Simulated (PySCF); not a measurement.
C4H8F2Si.
Atom-mapped SMILES: `[F:1][CH:2]([F:3])[CH2:4][C@H:5]1[CH2:6][SiH2:7]1` (hydrogens: H8 on C2; H9, H10 on C4; H11 on C5; H12, H13 on C6; H14, H15 on Si7)

Geometry (PBE0-D3(BJ)/def2-SVP, Å), atoms numbered from 1 in this order:
```
atom  x, y, z in Å
F1     0.9215   -1.0462    1.9220
C2     1.7054   -0.3888    1.0335
F3     2.8382   -1.1132    0.8795
C4     1.0033   -0.2510   -0.2929
C5    -0.2243    0.6246   -0.2346
C6    -1.2883    0.4740   -1.3350
Si7   -1.8786   -0.0016    0.3674
H8     1.9791    0.5839    1.4818
H9     1.7365    0.1439   -1.0179
H10    0.7502   -1.2719   -0.6256
H11   -0.0006    1.6702    0.0180
H12   -1.6482    1.3951   -1.8053
H13   -1.1152   -0.3270   -2.0633
H14   -2.7703    0.9212    1.1120
H15   -2.0259   -1.4430    0.6803
```

Computed with PySCF at PBE0/pcSseg-1, non-relativistic, on one gas-phase PBE0-D3(BJ)/def2-SVP geometry that isn't relaxed in the solvent. The solvent is an IEF-PCM continuum (van der Waals radii × 1.2). Only the electrostatic response of the medium enters.

| run | E − E(gas) (kcal/mol) | HOMO (eV) | HOMO–LUMO gap (eV) | dipole (D) |
| --- | --- | --- | --- | --- |
| gas | 0.00 | -6.97 | 7.33 | 2.07 |
| P | -3.58 | -6.75 | 7.28 | 2.50 |
| Q | -2.53 | -6.80 | 7.30 | 2.36 |

Task: The runs were made in chloroform and water. Which run belongs to which solvent?

Result: P = water, Q = chloroform. The dielectric constants are 4.711 (chloroform), 78.36 (water), and the energy falls further as ε rises. In this model the ground state sees the solvent through ε alone.

Task: How constant is the ratio of the lowering to (ε − 1)/(2ε + 1)?

Result: 
| solvent | (ε − 1)/(2ε + 1) | E − E(gas) (kcal/mol) | ratio (kcal/mol) | polarisation term (kcal/mol) |
| --- | --- | --- | --- | --- |
| chloroform | 0.356 | -2.53 | -7.1 | -2.74 |
| water | 0.490 | -3.58 | -7.3 | -4.02 |

The ratio changes by +2.7 % in size from chloroform to water. The polarisation term is half the interaction of the solute with the induced surface charges.

On one thread of an Arm Neoverse N1, on a shared host, this took 29 s wall and 0.92 GiB of memory at its peak. This is the whole shielding run at PBE0/pcSseg-1 in water, SCF included.
